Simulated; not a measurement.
Molecular dynamics of CH₇Al₂NSi

The input (input.yaml):

```yaml
crystal:
  periodic: [false, false, false]
  atoms:
    - { symbol: "N", position_ang: [-2.006453, 1.945312, 1.784253] }
    - { symbol: Al, position_ang: [-0.948668, 0.941963, 0.853036] }
    - { symbol: C, position_ang: [-0.432976, -0.905927, 0.968571] }
    - { symbol: Al, position_ang: [0.469202, -0.047706, -0.518726] }
    - { symbol: Si, position_ang: [1.916231, -0.770275, -2.156072] }
    - { symbol: H, position_ang: [-2.19435, 2.950375, 1.624634] }
    - { symbol: H, position_ang: [-2.565138, 1.634044, 2.598807] }
    - { symbol: H, position_ang: [0.175508, -1.230995, 1.820565] }
    - { symbol: H, position_ang: [-1.150443, -1.708286, 0.76381] }
    - { symbol: H, position_ang: [2.473867, 0.291932, -2.957086] }
    - { symbol: H, position_ang: [1.284871, -1.660294, -3.100265] }
    - { symbol: H, position_ang: [3.055148, -1.495243, -1.647527] }
basis:
  gaussian: { orbitals: STO-3G }
hamiltonian:
  xc: cam_b3lyp
md:
  timestep: 0.25
  n_steps: 150
  ensemble: nvt_nose_hoover
  temperature: 500.0
  initial_velocities: maxwell_boltzmann
  seed: 531065
  nose_hoover: { tau: 300.0, chain_length: 5 }
scf:
  lower_state_search: "off"
```

Command:

```bash
$ dft run input.yaml --threads 1 --pin off --max-ram 2048MiB --backend cpu --events-out ev --progress --plain --runs-dir out
```

It starts from a relaxed structure.

Output, in part (one step line in 2, the closing report, with atoms numbered from 0):

```
md step     0: t =     0.00 fs  T =   500.0 K  F+E_penalty+E_count = -23424.71003784 eV  E_kin = 0.646300 eV  conserved = -23424.06373784 eV  (13 SCF iters)
md step     2: t =     0.50 fs  T =   488.2 K  F+E_penalty+E_count = -23424.69471018 eV  E_kin = 0.631047 eV  conserved = -23424.06366277 eV  (14 SCF iters)
md step     4: t =     1.00 fs  T =   456.2 K  F+E_penalty+E_count = -23424.65315709 eV  E_kin = 0.589693 eV  conserved = -23424.06346391 eV  (14 SCF iters)
md step     6: t =     1.50 fs  T =   413.5 K  F+E_penalty+E_count = -23424.59768719 eV  E_kin = 0.534470 eV  conserved = -23424.06321780 eV  (14 SCF iters)
md step     8: t =     2.00 fs  T =   371.7 K  F+E_penalty+E_count = -23424.54351915 eV  E_kin = 0.480500 eV  conserved = -23424.06302059 eV  (15 SCF iters)
md step    10: t =     2.50 fs  T =   340.4 K  F+E_penalty+E_count = -23424.50288084 eV  E_kin = 0.439943 eV  conserved = -23424.06294023 eV  (15 SCF iters)
md step    12: t =     3.00 fs  T =   323.3 K  F+E_penalty+E_count = -23424.48084337 eV  E_kin = 0.417865 eV  conserved = -23424.06298295 eV  (15 SCF iters)
md step    14: t =     3.50 fs  T =   318.6 K  F+E_penalty+E_count = -23424.47487329 eV  E_kin = 0.411779 eV  conserved = -23424.06310158 eV  (15 SCF iters)
md step    16: t =     4.00 fs  T =   320.6 K  F+E_penalty+E_count = -23424.47766993 eV  E_kin = 0.414450 eV  conserved = -23424.06323087 eV  (15 SCF iters)
md step    18: t =     4.50 fs  T =   323.2 K  F+E_penalty+E_count = -23424.48111664 eV  E_kin = 0.417808 eV  conserved = -23424.06332463 eV  (15 SCF iters)
md step    20: t =     5.00 fs  T =   321.8 K  F+E_penalty+E_count = -23424.47932919 eV  E_kin = 0.415990 eV  conserved = -23424.06336018 eV  (15 SCF iters)
md step    22: t =     5.50 fs  T =   314.7 K  F+E_penalty+E_count = -23424.47005807 eV  E_kin = 0.406744 eV  conserved = -23424.06334105 eV  (15 SCF iters)
md step    24: t =     6.00 fs  T =   302.7 K  F+E_penalty+E_count = -23424.45456108 eV  E_kin = 0.391308 eV  conserved = -23424.06328636 eV  (15 SCF iters)
md step    26: t =     6.50 fs  T =   288.7 K  F+E_penalty+E_count = -23424.43636495 eV  E_kin = 0.373180 eV  conserved = -23424.06322571 eV  (15 SCF iters)
md step    28: t =     7.00 fs  T =   275.6 K  F+E_penalty+E_count = -23424.41938609 eV  E_kin = 0.356247 eV  conserved = -23424.06318817 eV  (15 SCF iters)
md step    30: t =     7.50 fs  T =   265.3 K  F+E_penalty+E_count = -23424.40609527 eV  E_kin = 0.342962 eV  conserved = -23424.06319002 eV  (15 SCF iters)
md step    32: t =     8.00 fs  T =   257.9 K  F+E_penalty+E_count = -23424.39656625 eV  E_kin = 0.333410 eV  conserved = -23424.06322238 eV  (15 SCF iters)
md step    34: t =     8.50 fs  T =   252.1 K  F+E_penalty+E_count = -23424.38900292 eV  E_kin = 0.325822 eV  conserved = -23424.06325621 eV  (14 SCF iters)
md step    36: t =     9.00 fs  T =   246.3 K  F+E_penalty+E_count = -23424.38149914 eV  E_kin = 0.318324 eV  conserved = -23424.06326072 eV  (14 SCF iters)
md step    38: t =     9.50 fs  T =   240.4 K  F+E_penalty+E_count = -23424.37383874 eV  E_kin = 0.310706 eV  conserved = -23424.06322908 eV  (14 SCF iters)
md step    40: t =    10.00 fs  T =   235.8 K  F+E_penalty+E_count = -23424.36787235 eV  E_kin = 0.304793 eV  conserved = -23424.06318790 eV  (14 SCF iters)
md step    42: t =    10.50 fs  T =   234.3 K  F+E_penalty+E_count = -23424.36593554 eV  E_kin = 0.302877 eV  conserved = -23424.06317882 eV  (14 SCF iters)
md step    44: t =    11.00 fs  T =   236.2 K  F+E_penalty+E_count = -23424.36839743 eV  E_kin = 0.305307 eV  conserved = -23424.06322393 eV  (14 SCF iters)
md step    46: t =    11.50 fs  T =   239.2 K  F+E_penalty+E_count = -23424.37238020 eV  E_kin = 0.309224 eV  conserved = -23424.06330409 eV  (14 SCF iters)
md step    48: t =    12.00 fs  T =   239.6 K  F+E_penalty+E_count = -23424.37288135 eV  E_kin = 0.309672 eV  conserved = -23424.06337220 eV  (14 SCF iters)
md step    50: t =    12.50 fs  T =   233.9 K  F+E_penalty+E_count = -23424.36556644 eV  E_kin = 0.302358 eV  conserved = -23424.06338723 eV  (14 SCF iters)
md step    52: t =    13.00 fs  T =   221.4 K  F+E_penalty+E_count = -23424.34928498 eV  E_kin = 0.286143 eV  conserved = -23424.06333777 eV  (14 SCF iters)
md step    54: t =    13.50 fs  T =   204.1 K  F+E_penalty+E_count = -23424.32685248 eV  E_kin = 0.263821 eV  conserved = -23424.06324297 eV  (14 SCF iters)
md step    56: t =    14.00 fs  T =   186.5 K  F+E_penalty+E_count = -23424.30396849 eV  E_kin = 0.241057 eV  conserved = -23424.06313820 eV  (14 SCF iters)
md step    58: t =    14.50 fs  T =   173.5 K  F+E_penalty+E_count = -23424.28706647 eV  E_kin = 0.224249 eV  conserved = -23424.06305915 eV  (14 SCF iters)
md step    60: t =    15.00 fs  T =   168.9 K  F+E_penalty+E_count = -23424.28108484 eV  E_kin = 0.218313 eV  conserved = -23424.06302933 eV  (15 SCF iters)
md step    62: t =    15.50 fs  T =   174.2 K  F+E_penalty+E_count = -23424.28794490 eV  E_kin = 0.225163 eV  conserved = -23424.06305473 eV  (15 SCF iters)
md step    64: t =    16.00 fs  T =   188.2 K  F+E_penalty+E_count = -23424.30616228 eV  E_kin = 0.243331 eV  conserved = -23424.06312180 eV  (15 SCF iters)
md step    66: t =    16.50 fs  T =   207.9 K  F+E_penalty+E_count = -23424.33158210 eV  E_kin = 0.268685 eV  conserved = -23424.06320882 eV  (15 SCF iters)
md step    68: t =    17.00 fs  T =   228.9 K  F+E_penalty+E_count = -23424.35877178 eV  E_kin = 0.295814 eV  conserved = -23424.06329211 eV  (15 SCF iters)
md step    70: t =    17.50 fs  T =   247.2 K  F+E_penalty+E_count = -23424.38248186 eV  E_kin = 0.319489 eV  conserved = -23424.06335387 eV  (14 SCF iters)
md step    72: t =    18.00 fs  T =   259.8 K  F+E_penalty+E_count = -23424.39875887 eV  E_kin = 0.335764 eV  conserved = -23424.06338541 eV  (14 SCF iters)
md step    74: t =    18.50 fs  T =   265.0 K  F+E_penalty+E_count = -23424.40552948 eV  E_kin = 0.342563 eV  conserved = -23424.06338762 eV  (14 SCF iters)
md step    76: t =    19.00 fs  T =   262.7 K  F+E_penalty+E_count = -23424.40254770 eV  E_kin = 0.339629 eV  conserved = -23424.06337140 eV  (14 SCF iters)
md step    78: t =    19.50 fs  T =   253.7 K  F+E_penalty+E_count = -23424.39077735 eV  E_kin = 0.327915 eV  conserved = -23424.06334724 eV  (15 SCF iters)
md step    80: t =    20.00 fs  T =   239.0 K  F+E_penalty+E_count = -23424.37176519 eV  E_kin = 0.308967 eV  conserved = -23424.06331555 eV  (14 SCF iters)
md step    82: t =    20.50 fs  T =   220.5 K  F+E_penalty+E_count = -23424.34767637 eV  E_kin = 0.284960 eV  conserved = -23424.06326360 eV  (14 SCF iters)
md step    84: t =    21.00 fs  T =   200.6 K  F+E_penalty+E_count = -23424.32195957 eV  E_kin = 0.259352 eV  conserved = -23424.06318378 eV  (14 SCF iters)
md step    86: t =    21.50 fs  T =   183.5 K  F+E_penalty+E_count = -23424.29972022 eV  E_kin = 0.237235 eV  conserved = -23424.06308791 eV  (13 SCF iters)
md step    88: t =    22.00 fs  T =   173.8 K  F+E_penalty+E_count = -23424.28697130 eV  E_kin = 0.224596 eV  conserved = -23424.06300445 eV  (13 SCF iters)
md step    90: t =    22.50 fs  T =   175.3 K  F+E_penalty+E_count = -23424.28885492 eV  E_kin = 0.226542 eV  conserved = -23424.06296762 eV  (13 SCF iters)
md step    92: t =    23.00 fs  T =   189.8 K  F+E_penalty+E_count = -23424.30765093 eV  E_kin = 0.245336 eV  conserved = -23424.06299744 eV  (13 SCF iters)
md step    94: t =    23.50 fs  T =   215.9 K  F+E_penalty+E_count = -23424.34145829 eV  E_kin = 0.279077 eV  conserved = -23424.06309631 eV  (14 SCF iters)
md step    96: t =    24.00 fs  T =   248.8 K  F+E_penalty+E_count = -23424.38405216 eV  E_kin = 0.321560 eV  conserved = -23424.06324505 eV  (14 SCF iters)
md step    98: t =    24.50 fs  T =   281.2 K  F+E_penalty+E_count = -23424.42612874 eV  E_kin = 0.363522 eV  conserved = -23424.06340392 eV  (14 SCF iters)
md step   100: t =    25.00 fs  T =   305.7 K  F+E_penalty+E_count = -23424.45785399 eV  E_kin = 0.395181 eV  conserved = -23424.06351993 eV  (14 SCF iters)
md step   102: t =    25.50 fs  T =   316.8 K  F+E_penalty+E_count = -23424.47218143 eV  E_kin = 0.409537 eV  conserved = -23424.06354470 eV  (14 SCF iters)
md step   104: t =    26.00 fs  T =   313.6 K  F+E_penalty+E_count = -23424.46783831 eV  E_kin = 0.405337 eV  conserved = -23424.06345769 eV  (14 SCF iters)
md step   106: t =    26.50 fs  T =   300.4 K  F+E_penalty+E_count = -23424.45054406 eV  E_kin = 0.388273 eV  conserved = -23424.06328203 eV  (14 SCF iters)
md step   108: t =    27.00 fs  T =   285.7 K  F+E_penalty+E_count = -23424.43134419 eV  E_kin = 0.369317 eV  conserved = -23424.06309077 eV  (14 SCF iters)
md step   110: t =    27.50 fs  T =   278.7 K  F+E_penalty+E_count = -23424.42211472 eV  E_kin = 0.360256 eV  conserved = -23424.06297403 eV  (14 SCF iters)
md step   112: t =    28.00 fs  T =   284.9 K  F+E_penalty+E_count = -23424.43010254 eV  E_kin = 0.368281 eV  conserved = -23424.06298893 eV  (14 SCF iters)
md step   114: t =    28.50 fs  T =   303.7 K  F+E_penalty+E_count = -23424.45446426 eV  E_kin = 0.392563 eV  conserved = -23424.06312491 eV  (14 SCF iters)
md step   116: t =    29.00 fs  T =   328.7 K  F+E_penalty+E_count = -23424.48686094 eV  E_kin = 0.424833 eV  conserved = -23424.06331266 eV  (14 SCF iters)
md step   118: t =    29.50 fs  T =   350.8 K  F+E_penalty+E_count = -23424.51559265 eV  E_kin = 0.453474 eV  conserved = -23424.06346990 eV  (14 SCF iters)
md step   120: t =    30.00 fs  T =   362.5 K  F+E_penalty+E_count = -23424.53067343 eV  E_kin = 0.468554 eV  conserved = -23424.06354159 eV  (14 SCF iters)
md step   122: t =    30.50 fs  T =   360.0 K  F+E_penalty+E_count = -23424.52730815 eV  E_kin = 0.465286 eV  conserved = -23424.06351615 eV  (14 SCF iters)
md step   124: t =    31.00 fs  T =   344.2 K  F+E_penalty+E_count = -23424.50678564 eV  E_kin = 0.444936 eV  conserved = -23424.06341544 eV  (14 SCF iters)
md step   126: t =    31.50 fs  T =   320.0 K  F+E_penalty+E_count = -23424.47524771 eV  E_kin = 0.413604 eV  conserved = -23424.06327686 eV  (14 SCF iters)
md step   128: t =    32.00 fs  T =   293.9 K  F+E_penalty+E_count = -23424.44132235 eV  E_kin = 0.379877 eV  conserved = -23424.06314192 eV  (14 SCF iters)
md step   130: t =    32.50 fs  T =   272.5 K  F+E_penalty+E_count = -23424.41348754 eV  E_kin = 0.352198 eV  conserved = -23424.06304585 eV  (14 SCF iters)
md step   132: t =    33.00 fs  T =   260.4 K  F+E_penalty+E_count = -23424.39779823 eV  E_kin = 0.336599 eV  conserved = -23424.06301136 eV  (14 SCF iters)
md step   134: t =    33.50 fs  T =   259.4 K  F+E_penalty+E_count = -23424.39642652 eV  E_kin = 0.335251 eV  conserved = -23424.06304429 eV  (14 SCF iters)
md step   136: t =    34.00 fs  T =   267.8 K  F+E_penalty+E_count = -23424.40733268 eV  E_kin = 0.346129 eV  conserved = -23424.06313034 eV  (14 SCF iters)
md step   138: t =    34.50 fs  T =   281.6 K  F+E_penalty+E_count = -23424.42521840 eV  E_kin = 0.363969 eV  conserved = -23424.06323670 eV  (14 SCF iters)
md step   140: t =    35.00 fs  T =   295.8 K  F+E_penalty+E_count = -23424.44359025 eV  E_kin = 0.382321 eV  conserved = -23424.06332256 eV  (14 SCF iters)
md step   142: t =    35.50 fs  T =   306.3 K  F+E_penalty+E_count = -23424.45722287 eV  E_kin = 0.395985 eV  conserved = -23424.06335976 eV  (14 SCF iters)
md step   144: t =    36.00 fs  T =   311.5 K  F+E_penalty+E_count = -23424.46381510 eV  E_kin = 0.402659 eV  conserved = -23424.06335020 eV  (14 SCF iters)
md step   146: t =    36.50 fs  T =   311.6 K  F+E_penalty+E_count = -23424.46382749 eV  E_kin = 0.402770 eV  conserved = -23424.06332468 eV  (14 SCF iters)
md step   148: t =    37.00 fs  T =   307.7 K  F+E_penalty+E_count = -23424.45867163 eV  E_kin = 0.397697 eV  conserved = -23424.06331584 eV  (14 SCF iters)
md step   150: t =    37.50 fs  T =   300.1 K  F+E_penalty+E_count = -23424.44878558 eV  E_kin = 0.387869 eV  conserved = -23424.06333101 eV  (15 SCF iters)
Total energy: -23424.44890354 eV, -860.8326195434 hartree
Atom 0 at    -1.962536     2.039295     1.640330 Å, force    -0.690796    -0.894770     0.863623 eV/Å
Atom 1 at    -0.923033     0.899318     0.898683 Å, force     0.500723    -1.005432    -0.264281 eV/Å
Atom 2 at    -0.446354    -0.996748     0.937054 Å, force     0.158068     0.991895     0.264107 eV/Å
Atom 3 at     0.482109    -0.105972    -0.452634 Å, force     0.350798     0.629065    -0.281219 eV/Å
Atom 4 at     1.862069    -0.706410    -2.146880 Å, force     0.839343     0.720464    -0.050850 eV/Å
Atom 5 at    -1.904212     3.005640     1.336222 Å, force    -0.296837     1.140775    -0.059601 eV/Å
Atom 6 at    -2.723374     1.920717     2.353564 Å, force     0.610680     0.171040    -0.492465 eV/Å
Atom 7 at     0.161577    -1.422710     1.722988 Å, force     0.141111    -0.094733     0.628375 eV/Å
Atom 8 at    -1.099812    -1.764116     0.595250 Å, force    -1.099400    -0.900571    -0.141979 eV/Å
Atom 9 at     2.022435     0.439033    -3.003457 Å, force    -0.191875    -0.027461    -0.312373 eV/Å
Atom 10 at     1.394245    -1.769704    -2.976321 Å, force     0.045670    -0.354303    -0.242849 eV/Å
Atom 11 at     3.255135    -0.929413    -1.796906 Å, force    -0.367485    -0.375969     0.089512 eV/Å
Dipole moment:    -0.224020     0.495485     0.145290 e Å
```

All steps were run. The conserved energy stayed within 0.067 meV per atom of its start (net change 0.034 meV per atom), so the integration is sound. The mean temperature of the second half is 44 % below the set value. A run of 0.037 ps of so small a system gives no equilibrium averages. Limits of this set-up: minimal basis.

The same pairs are bonded in the first frame and the last. Pairs count as bonded within 1.25 times the sum of covalent radii (0.12 Å more for H–H).

Last frame:

```xyz
12
Properties=species:S:1:pos:R:3
N -1.962 2.039 1.640
Al -0.923 0.899 0.899
C -0.446 -0.997 0.937
Al 0.482 -0.106 -0.453
Si 1.862 -0.706 -2.147
H -1.904 3.006 1.336
H -2.723 1.921 2.354
H 0.162 -1.423 1.723
H -1.100 -1.764 0.595
H 2.022 0.439 -3.003
H 1.394 -1.770 -2.976
H 3.255 -0.929 -1.797
```

Time of the run: 5.8 min on 1 thread of Arm Neoverse V1 (shared host), peak memory 0.11 GiB.
